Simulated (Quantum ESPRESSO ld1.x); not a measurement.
Results of a calculation; reference values are marked as such.
Problem. The table gives one normalised radial function P(r) = r R(r) of U15+ in [Xe] 4f14 5d9 (r in bohr). Code: ld1.x of Quantum ESPRESSO 7.5. Model: scalar-relativistic Kohn-Sham, LDA (Slater exchange, Perdew-Zunger correlation), spin-polarised, spherical densities, point nucleus; open shells are filled with parallel spins first.

| r | P |
|---|---|
| 0.001284 | 0.0980 |
| 0.001471 | 0.1059 |
| 0.001699 | 0.1147 |
| 0.001962 | 0.1235 |
| 0.002266 | 0.1323 |
| 0.002617 | 0.1409 |
| 0.002998 | 0.1484 |
| 0.003462 | 0.1553 |
| 0.003999 | 0.1607 |
| 0.004618 | 0.1640 |
| 0.005291 | 0.1645 |
| 0.00611 | 0.1615 |
| 0.007057 | 0.1539 |
| 0.00815 | 0.1408 |
| 0.009412 | 0.1213 |
| 0.01078 | 0.0964 |
| 0.01245 | 0.0626 |
| 0.01438 | 0.0213 |
| 0.01661 | -0.0265 |
| 0.01903 | -0.0759 |
| 0.02198 | -0.1296 |
| 0.02538 | -0.1800 |
| 0.02931 | -0.2206 |
| 0.03385 | -0.2441 |
| 0.03878 | -0.2433 |
| 0.04479 | -0.2117 |
| 0.05173 | -0.1452 |
| 0.05974 | -0.0459 |
| 0.06844 | 0.0689 |
| 0.07904 | 0.1944 |
| 0.09128 | 0.2970 |
| 0.1054 | 0.3460 |
| 0.1217 | 0.3152 |
| 0.1395 | 0.2033 |
| 0.1611 | 0.0112 |
| 0.186 | -0.2132 |
| 0.2149 | -0.4016 |
| 0.2462 | -0.4804 |
| 0.2843 | -0.4101 |
| 0.3283 | -0.1793 |
| 0.3792 | 0.1538 |
| 0.4379 | 0.4798 |
| 0.5017 | 0.6679 |
| 0.5794 | 0.6489 |
| 0.6691 | 0.3823 |
| 0.7728 | -0.0669 |
| 0.8853 | -0.5375 |
| 1.022 | -0.9377 |
| 1.181 | -1.1250 |
| 1.364 | -1.0706 |
| 1.575 | -0.8379 |
| 1.804 | -0.5584 |
| 2.084 | -0.2999 |
| 2.407 | -0.1301 |
| 2.779 | -0.0446 |
| 3.184 | -0.0127 |
| 3.677 | -0.0025 |
| 4.247 | -0.0004 |

Which n and l does it have? It may be an empty orbital.

Solution. n = 6, l = 0: the number of nodes gives n - l - 1 = 5, the rise at small r (about r^(l+1)) gives l, and the extent must fit the shell. The curve is that of 6s down; the table hardly tells the two spins or the two j apart. 6s down (empty): eigenvalue -261.55 eV, 5 radial nodes at r = 0.0154, 0.0632, 0.162, 0.356, 0.758 bohr, <r> = 1.24 bohr, 90 % of the charge inside 1.72 bohr.

Timing: the calculation behind this took 0.9 s on one thread (processor not recorded).
